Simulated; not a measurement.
An input meant for H6Au3 (charge 0, doublet).

```yaml
crystal:
  periodic: [false, false, false]
  atoms:
    - {symbol: Au, position_ang: [1.523836, 0.390640, -0.379355]}
    - {symbol: Au, position_ang: [-0.081102, 1.008267, 1.685234]}
    - {symbol: Au, position_ang: [0.134404, -1.243283, -2.100836]}
    - {symbol: H, position_ang: [-0.967634, -2.139875, -2.828151]}
    - {symbol: H, position_ang: [-1.446963, 1.183609, 2.825444]}
    - {symbol: H, position_ang: [1.507331, 1.317332, 1.137005]}
    - {symbol: H, position_ang: [-0.774935, -0.795079, -0.755959]}
    - {symbol: H, position_ang: [-1.738400, 0.653572, 2.246597]}
    - {symbol: H, position_ang: [1.843463, -0.375204, -1.829988]}
basis:
  gaussian: {orbitals: def2-TZVP}
magnetization: {spin_polarized: true, initial_magnetization: 2}
hamiltonian: {xc: {name: B97}}
scf: {lower_state_search: light}
output: {forces: true}
```

```sh
$ dft run in.yaml --threads 4 --pin off --events-out ev --progress --plain --max-ram 3916MiB
```

Shortened log:

```
Error: a molecule whose nuclei and cores have a total charge of 63 cannot have a net charge of 0 together with 2 unpaired electrons
```

(1) What is wrong with this run?

Answers

(1) The number of unpaired electrons doesn't fit the electron count. The input was rejected before any iteration.

The run behind this (9 atoms in its input) lasted 0.05 s of wall time on 4 threads of Arm Neoverse V2. The host was shared, and the program was a development build.
